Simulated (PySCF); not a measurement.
C2H3BF3P.
Cartesian coordinates in Å at the PBE0-D3(BJ)/def2-SVP level; atoms count from 1:
```xyz
10
C2H3BF3P angstrom
F     -2.7002    1.4569   -0.0931
C     -1.8142    0.5671   -0.4250
F     -2.2061   -0.1464   -1.4376
C     -0.6299    0.4059    0.2063
F     -0.4123    1.2456    1.2355
B      0.4182   -0.6221   -0.2080
P      1.9646   -0.8888    0.8261
H      0.1822   -1.3628   -1.1281
H      2.3151    0.4385    1.1910
H      2.9327   -1.1146   -0.1878
```

Level of theory: PySCF, PBE0-D3(BJ)/def2-SVP geometry optimisation, gas phase.

Masses are those of the commonest isotopes; rigid-rotor values at the optimised geometry. The values belong to one conformer with, in the numbering `[F:1][C:2]([F:3])=[C:4]([F:5])[BH:6][PH2:7]`, C2–C4–B6–P7 -174°, C4–B6–P7–H -41° and -143°.

Task: Give the principal moments of inertia and the rotational constants in MHz.

Result: Ia = 106.42, Ib = 478.31, Ic = 581.83 u·Å²; 505379 MHz·u·Å²/I gives A = 4749, B = 1057, C = 868.6 MHz.

Task: What kind of rotor is it?

Result: A near-prolate asymmetric top. Ray's parameter κ = (2B − A − C)/(A − C) = -0.903; −1 is the prolate and +1 the oblate limit.

Task: Is it planar, by Δ = Ic − Ia − Ib?

Result: Not planar: Δ = Ic − Ia − Ib = -2.90 u·Å². For a rigid frame Δ = −2 Σ m c², so Σ m c² = 1.45 u·Å² lies off the ab plane: 1.21 from hydrogen and 0.25 from heavier atoms. The atom farthest from that plane is 0.83 Å away.

Task: List the rotational levels J(Ka,Kc) to J = 5 (MHz).

Result: Above 0(0,0):
J = 1: 1(0,1) 1925, 1(1,1) 5617, 1(1,0) 5805
J = 2: 2(0,2) 5769, 2(1,2) 9280, 2(1,1) 9844, 2(2,1) 20920, 2(2,0) 20927
J = 3: 3(0,3) 11516, 3(1,3) 14769, 3(1,2) 15897, 3(2,2) 26696, 3(2,1) 26731, 3(3,1) 45631, 3(3,0) 45631
J = 4: 4(0,4) 19148, 4(1,4) 22080, 4(1,3) 23959, 4(2,3) 34391, 4(2,2) 34495, 4(3,2) 53345, 4(3,1) 53346, 4(4,1) 79836, 4(4,0) 79836
J = 5: 5(0,5) 28636, 5(1,5) 31207, 5(1,4) 34023, 5(2,4) 44001, 5(2,3) 44243, 5(3,3) 62993, 5(3,2) 62998, 5(4,2) 89477, 5(4,1) 89477, 5(5,1) 123538, 5(5,0) 123538
The levels of one J sum to (2J + 1)J(J + 1)(A + B + C)/3.

Task: Predict some low-J microwave lines.

Result: The dipole components are |μa| = 0.28 D, |μb| = 0.65 D, |μc| = 0.78 D. Intensities carry the squares of the components, which stand as 0.13 : 0.70 : 1.00 (a : b : c). Some of the stronger lines:

```csv
type,branch,"J(Ka,Kc)",MHz,lower level (cm⁻¹)
a,Q,"2(1,1) ← 2(1,2)",564,0.310
c,Q,"3(1,3) ← 3(0,3)",3253,0.384
b,R,"4(0,4) ← 3(1,3)",4379,0.493
b,R,"1(1,1) ← 0(0,0)",5617,0.000
a,R,"4(3,2) ← 3(3,1)",7714,1.522
b,Q,"4(2,2) ← 4(1,3)",10536,0.799
b,Q,"2(2,1) ← 2(1,2)",11640,0.310
b,R,"3(2,2) ← 2(1,1)",16852,0.328
b,R,"4(2,3) ← 3(1,2)",18494,0.530
c,Q,"4(3,2) ← 4(2,2)",18850,1.151
c,Q,"3(3,1) ← 3(2,1)",18900,0.892
c,Q,"4(4,1) ← 4(3,1)",26490,1.779
b,R,"4(3,2) ← 3(2,1)",26614,0.892
b,R,"4(4,1) ← 3(3,0)",34205,1.522
```

No PBE0-D3(BJ)/def2-SVP frequencies stand behind this structure, so it isn't proved a minimum. These are rigid-rotor constants of the computed structure; measured ground-state constants (B0) also hold zero-point vibration. Quadrupole hyperfine structure (11B) is left out.

Hardware: one thread of an Arm Neoverse V1, no GPU, shared host. Cost: 40 s, 0.49 GiB resident at most. This is the geometry optimisation.
